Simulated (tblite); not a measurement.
Species: C₅H₉Cl₂FSi₂.
Numbering: `[F:1][C@@H:2]1[SiH2:3][CH:4]=[CH:5][SiH2:6][C@@H:7]1[CH:8]([Cl:9])[Cl:10]` (hydrogens: H11 on C2; H12, H13 on Si3; H14 on C4; H15 on C5; H16, H17 on Si6; H18 on C7; H19 on C8)

Computed geometry: GFN2-xTB, gas phase.

(1) List the bond lengths, angles and torsions at this level.

## Answers

(1) 
| bond | length (Å) | order |
| --- | --- | --- |
| F1–C2 | 1.399 | single |
| C2–Si3 | 1.920 | single |
| Si3–C4 | 1.880 | single |
| C4=C5 | 1.334 | double |
| C5–Si6 | 1.885 | single |
| Si6–C7 | 1.921 | single |
| C7–C8 | 1.508 | single |
| C8–Cl9 | 1.773 | single |
| C8–Cl10 | 1.789 | single |
| C2–C7 | 1.520 | single |
| C2–H11 | 1.097 | single |
| Si3–H12 | 1.464 | single |
| Si3–H13 | 1.467 | single |
| C4–H14 | 1.086 | single |
| C5–H15 | 1.085 | single |
| Si6–H16 | 1.465 | single |
| Si6–H17 | 1.464 | single |
| C7–H18 | 1.092 | single |
| C8–H19 | 1.091 | single |

Orders are formal, as drawn. A selection of angles:
| angle | degrees |
| --- | --- |
| F1–C2–Si3 | 107.8 |
| F1–C2–C7 | 107.9 |
| Si3–C2–C7 | 113.3 |
| C2–Si3–C4 | 105.6 |
| Si3–C4–C5 | 124.6 |
| C4–C5–Si6 | 126.8 |
| C5–Si6–C7 | 107.8 |
| Si6–C7–C8 | 109.7 |
| C2–C7–Si6 | 110.7 |
| C2–C7–C8 | 109.9 |
| C7–C8–Cl9 | 111.0 |
| C7–C8–Cl10 | 112.0 |
| Cl9–C8–Cl10 | 108.2 |

Dihedral angles: F1–C2–Si3–C4 -67° (synclinal); C2–Si3–C4–C5 -16° (synperiplanar); Si3–C4–C5–Si6 -2° (synperiplanar); C4–C5–Si6–C7 -7° (synperiplanar); C5–Si6–C7–C8 164° (antiperiplanar); Si6–C7–C8–Cl9 48° (synclinal); F1–C2–C7–Si6 54° (synclinal).

The 3 C–C bonds span 1.334 Å (C4=C5, drawn double) to 1.520 Å (C2–C7, drawn single), a spread of 0.186 Å. The 6-membered ring C2–Si3–C4–C5–Si6–C7 has internal angles of 105.6° to 126.8°; it is puckered, 0.23 Å rms from its mean plane, widest ring torsion 66°. Si3 (SiH2 silicon) is distorted tetrahedral (angles from 105.6° to 112.1°). Of the pairs four or more bonds apart, Cl10···H11 is among the closest relative to their van der Waals radii: 2.72 Å, 92 % of the sum of Bondi's values. Si6 (SiH2 silicon) is tetrahedral (angles from 107.7° to 112.3°). The 4 C–Si bonds span 1.880 Å (Si3–C4, drawn single) to 1.921 Å (Si6–C7, drawn single), a spread of 0.041 Å.

Point group: C1 (no symmetry element, even within 0.4 Å). Its GFN2-xTB frequencies are all real (lowest 46 cm⁻¹). One conformer, not necessarily the lowest. 3 starts were optimised and ended at 0.00, 0.03 and 2.89 kcal/mol (GFN2-xTB); the lowest of these is shown.

On one thread of an Arm Neoverse V1, shared host with 32 logical CPUs at a one-minute load of 25, this took 1.7 s wall. That covers the optimisation of the geometry.
